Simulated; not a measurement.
Redistribution: CH2BrI + C2H3F2I → CH2I2 + C2H3BrF2

Species: CH2BrI (bromoiodomethane) `BrCI`, singlet; C2H3F2I `FCC(F)I`, singlet; CH2I2 (diiodomethane) `ICI`, singlet; C2H3BrF2 `FCC(F)Br`, singlet. The partners trade Br for I; both sit on C, so the bond types are kept.

Shapes, held fixed at every level: PBE0-D4/def2-TZVP. Flexible molecules stand in one conformer, not always the lowest. Programs: an electronic-structure code. Electronic energies: no zero-point or thermal term.

```json
{"level": "HF/def2-TZVPP", "kind": "Hartree–Fock", "ΔE (kJ/mol)": "-5.8", "less CCSD(T)/def2-TZVPP": "-3.1", "core time (sum over the molecules)": "–"}
{"level": "PBE-D4/def2-TZVPP", "kind": "GGA", "ΔE (kJ/mol)": "+1.3", "less CCSD(T)/def2-TZVPP": "+4.0", "core time (sum over the molecules)": "22 s"}
{"level": "B3LYP-D4/def2-TZVPP", "kind": "global hybrid", "ΔE (kJ/mol)": "-0.8", "less CCSD(T)/def2-TZVPP": "+1.9", "core time (sum over the molecules)": "38 s"}
{"level": "PBE0-D4/def2-TZVPP", "kind": "global hybrid", "ΔE (kJ/mol)": "-1.0", "less CCSD(T)/def2-TZVPP": "+1.7", "core time (sum over the molecules)": "25 s"}
{"level": "wB97X-V/def2-TZVPP", "kind": "range-separated hybrid", "ΔE (kJ/mol)": "-2.5", "less CCSD(T)/def2-TZVPP": "+0.2", "core time (sum over the molecules)": "62 s"}
{"level": "MP2/def2-TZVPP", "kind": "perturbation theory", "ΔE (kJ/mol)": "-3.0", "less CCSD(T)/def2-TZVPP": "-0.3", "core time (sum over the molecules)": "–"}
{"level": "CCSD(T)/def2-TZVPP", "kind": "coupled cluster or CI", "ΔE (kJ/mol)": "-2.7", "less CCSD(T)/def2-TZVPP": "0.0", "core time (sum over the molecules)": "15 min"}
```

The highest level, CCSD(T)/def2-TZVPP, gives ΔE = -2.7 kJ/mol; the levels span -5.8 to +1.3. That is about zero within the method's error. They disagree on the sign: 1 of 7 are positive. The column of differences is taken from that level and isn't an error. No measured value is set beside it here. For atoms past krypton def2 sets carry core potentials with scalar relativity. Relativity is left out for Br. Outer-core shells of Br, I are correlated in most correlated rows, in sets that cover them unevenly. Core time is wall time times threads, on shared x86 and Arm servers, and rough.

Wall time of the runs with 5 to 8 atoms in the input: PBE-D4/def2-TZVPP single point (4 runs), 1.6 to 2.4 s each; PBE0-D4/def2-TZVPP single point (4 runs), 2 to 2.4 s each; B3LYP-D4/def2-TZVPP single point (4 runs), 2.7 to 3.9 s each; wB97X-V/def2-TZVPP single point (4 runs), 4.3 to 7.5 s each; PBE0-D4/def2-TZVP vibrational analysis (3 runs), 32 to 88 s each; CCSD(T)/def2-TZVPP single point (4 runs), 17 s to 2.1 min each. They ran on 2 to 4 threads of AMD EPYC 7B13 (where recorded). Launch command of the longest: `dft run in.yaml --threads 4 --pin off --events-out ev --progress --plain --max-ram 10444MiB`. Each time covers all that its run computed. Some hosts were shared, and the program was a development build.
